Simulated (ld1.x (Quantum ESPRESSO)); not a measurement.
# Mn (Z = 25): ultrasoft pseudisation with LDA (PZ), scalar-relativistic reference atom.

| Property | Result |
| --- | --- |
| Element | manganese |
| Generator | ld1.x (Quantum ESPRESSO) 7.5 |
| Type | ultrasoft |
| Functional | LDA (PZ) |
| Relativity | scalar-relativistic |
| Frozen core | [Ne] |
| Valence charge | 15 |
| Reference configuration | 3s2 3p6 3d4 4s0 4p0 (charge +3) |
| Partial waves | 3s (bound): rcut 1.20, rcutus 1.65 bohr; 4s (bound, empty): rcut 1.20, rcutus 1.65 bohr; 3p (bound): rcut 1.20, rcutus 1.40 bohr; 4p (bound, empty): rcut 1.20, rcutus 1.40 bohr; 3d (bound): rcut 1.10, rcutus 1.50 bohr; 3d channel at -0.7 Ry: rcut 1.10, rcutus 1.50 bohr |
| Local potential | all-electron potential smoothed inside 1.50 bohr (lloc = -1) |
| Core correction | Bessel-smoothed model core inside 1.40 bohr |
| Augmentation charge | built from norm-conserving waves at rcut, not smoothed further |

All-electron outer shells of the reference configuration (LDA (PZ), scalar-relativistic, ld1.x):

| shell | level (eV) | outermost node (bohr) | outermost maximum (bohr) |
| --- | --- | --- | --- |
| 2p | -666.92 | – | 0.19 |
| 3s | -121.40 | 0.34 | 0.74 |
| 3p | -90.24 | 0.31 | 0.75 |
| 3d | -41.49 | – | 0.74 |
| 4s | -30.17 | 1.03 | 2.08 |
| 4p | -23.32 | 1.10 | 2.35 |

What the tests gave:

- Largest excitation error: -5071 meV (all-electron minus pseudo) for 3s2 3p6 3d4 4s2 4p1, out of 7 test configurations
- Lowest eigenvalue of the overlap operator: -0.04 (s channel); it is negative, so in a basis up to 400 Ry S is not positive definite and the file is unfit for use

A Bessel basis up to 400 Ry misses an occupied level by 0.91 Ry, so cutoffs and ghosts were not judged. Its overlap operator is not positive definite in a basis up to 400 Ry (lowest eigenvalue s -0.04), so the file is unfit for use: the generalised eigenproblem breaks down once the basis is large enough, and its test numbers describe a broken file.

Generation and tests took about 3.4 s on one core of a shared server CPU.
